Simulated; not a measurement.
Molecular dynamics of FH5N2OSi

Input:

```yaml
crystal:
  periodic: [false, false, false]
  atoms:
    - { symbol: Si, position_ang: [-0.066548, -0.089651, -0.123124] }
    - { symbol: F, position_ang: [0.0582, -0.313169, 1.576323] }
    - { symbol: O, position_ang: [1.573378, 0.064474, -0.659238] }
    - { symbol: H, position_ang: [2.278394, -0.448546, -0.209682] }
    - { symbol: "N", position_ang: [-0.782532, 1.369187, -0.725268] }
    - { symbol: H, position_ang: [-1.786467, 1.500159, -0.773598] }
    - { symbol: H, position_ang: [-0.21874, 2.182292, -0.948849] }
    - { symbol: "N", position_ang: [-1.063819, -1.442265, -0.594742] }
    - { symbol: H, position_ang: [-1.2036, -2.251701, 0.001036] }
    - { symbol: H, position_ang: [-1.445966, -1.522879, -1.531257] }
basis:
  gaussian: { orbitals: "6-31G" }
hamiltonian:
  xc: revpbe
  dispersion: d4
md:
  timestep: 0.5
  n_steps: 100
  ensemble: nvt_langevin
  temperature: 300.0
  initial_velocities: maxwell_boltzmann
  seed: 260665
  friction: 0.01
```

Run as:

```bash
$ dft run input.yaml --threads 1 --pin off --max-ram 2048MiB --backend cpu --events-out ev --progress --plain --runs-dir out
```

It starts from a relaxed structure.

Output, in part (step lines, the closing report, with atoms numbered from 0):

```
md step     0: t =     0.00 fs  T =   270.0 K  F+E_penalty+E_count = -15699.81031384 eV  E_kin = 0.349002 eV  (24 SCF iters)
[... lines left out ...]
Total energy: -15699.61312244 eV, -576.9501406696 hartree
Atom 0 at    -0.018245    -0.120511    -0.177318 Å, force    -0.299175     0.053466     0.495504 eV/Å
Atom 1 at     0.205144    -0.284846     1.545386 Å, force     0.022844    -0.069231    -0.656260 eV/Å
Atom 2 at     1.578686    -0.032520    -0.814330 Å, force    -1.156235     0.816554    -0.711221 eV/Å
Atom 3 at     2.293148    -0.449467    -0.350735 Å, force     1.357551    -0.678092     0.771928 eV/Å
Atom 4 at    -0.869770     1.332098    -0.648618 Å, force    -0.554445     0.117546    -0.362027 eV/Å
Atom 5 at    -1.904602     1.299783    -0.679513 Å, force     0.845377     0.234818     0.073064 eV/Å
Atom 6 at    -0.441795     2.221712    -0.945299 Å, force    -0.212429    -0.737961     0.303424 eV/Å
Atom 7 at    -1.007590    -1.462899    -0.708035 Å, force    -0.301956    -1.118389     0.024220 eV/Å
Atom 8 at    -0.928113    -2.472858    -0.486353 Å, force     0.294795     1.019760     0.238779 eV/Å
Atom 9 at    -1.722810    -1.339796    -1.416416 Å, force     0.003674     0.361529    -0.177411 eV/Å
Dipole moment:    -0.277365    -0.156182    -0.344211 e Å
```

The steps, from the saved trajectory:

```json
{"time (fs)": "0", "T (K)": "270", "potential energy less start (eV)": "0.000"}
{"time (fs)": "1.5", "T (K)": "264", "potential energy less start (eV)": "0.042"}
{"time (fs)": "3", "T (K)": "248", "potential energy less start (eV)": "0.097"}
{"time (fs)": "4.5", "T (K)": "231", "potential energy less start (eV)": "0.099"}
{"time (fs)": "6", "T (K)": "199", "potential energy less start (eV)": "0.147"}
{"time (fs)": "7.5", "T (K)": "165", "potential energy less start (eV)": "0.198"}
{"time (fs)": "9", "T (K)": "208", "potential energy less start (eV)": "0.154"}
{"time (fs)": "10.5", "T (K)": "190", "potential energy less start (eV)": "0.161"}
{"time (fs)": "12", "T (K)": "166", "potential energy less start (eV)": "0.190"}
{"time (fs)": "13.5", "T (K)": "194", "potential energy less start (eV)": "0.176"}
{"time (fs)": "15", "T (K)": "196", "potential energy less start (eV)": "0.183"}
{"time (fs)": "16.5", "T (K)": "162", "potential energy less start (eV)": "0.212"}
{"time (fs)": "18", "T (K)": "171", "potential energy less start (eV)": "0.202"}
{"time (fs)": "19.5", "T (K)": "181", "potential energy less start (eV)": "0.184"}
{"time (fs)": "21", "T (K)": "190", "potential energy less start (eV)": "0.184"}
{"time (fs)": "22.5", "T (K)": "185", "potential energy less start (eV)": "0.207"}
{"time (fs)": "24", "T (K)": "167", "potential energy less start (eV)": "0.229"}
{"time (fs)": "25.5", "T (K)": "147", "potential energy less start (eV)": "0.253"}
{"time (fs)": "27", "T (K)": "117", "potential energy less start (eV)": "0.314"}
{"time (fs)": "28.5", "T (K)": "124", "potential energy less start (eV)": "0.303"}
{"time (fs)": "30", "T (K)": "166", "potential energy less start (eV)": "0.251"}
{"time (fs)": "31.5", "T (K)": "154", "potential energy less start (eV)": "0.264"}
{"time (fs)": "33", "T (K)": "137", "potential energy less start (eV)": "0.260"}
{"time (fs)": "34.5", "T (K)": "206", "potential energy less start (eV)": "0.202"}
{"time (fs)": "36", "T (K)": "200", "potential energy less start (eV)": "0.223"}
{"time (fs)": "37.5", "T (K)": "181", "potential energy less start (eV)": "0.253"}
{"time (fs)": "39", "T (K)": "204", "potential energy less start (eV)": "0.224"}
{"time (fs)": "40.5", "T (K)": "192", "potential energy less start (eV)": "0.230"}
{"time (fs)": "42", "T (K)": "203", "potential energy less start (eV)": "0.228"}
{"time (fs)": "43.5", "T (K)": "193", "potential energy less start (eV)": "0.215"}
{"time (fs)": "45", "T (K)": "218", "potential energy less start (eV)": "0.198"}
{"time (fs)": "46.5", "T (K)": "185", "potential energy less start (eV)": "0.218"}
{"time (fs)": "48", "T (K)": "216", "potential energy less start (eV)": "0.200"}
{"time (fs)": "49.5", "T (K)": "235", "potential energy less start (eV)": "0.200"}
```

The run went to its last step. The mean temperature of the second half is 40 % below the set value. A run of 0.05 ps of so small a system gives no equilibrium averages. Limits of this set-up: no polarisation functions.

The same pairs are bonded in the first frame and the last. Pairs count as bonded within 1.25 times the sum of covalent radii (0.12 Å more for H–H).

Last frame:

```xyz
10
Properties=species:S:1:pos:R:3
Si -0.018 -0.120 -0.177
F 0.205 -0.285 1.545
O 1.579 -0.033 -0.814
H 2.293 -0.450 -0.351
N -0.870 1.332 -0.649
H -1.905 1.300 -0.679
H -0.442 2.222 -0.945
N -1.008 -1.463 -0.708
H -0.928 -2.473 -0.486
H -1.723 -1.340 -1.416
```

Time of the run: 4 min on 1 thread of Arm Neoverse V2, on a shared host, peak memory 0.11 GiB.
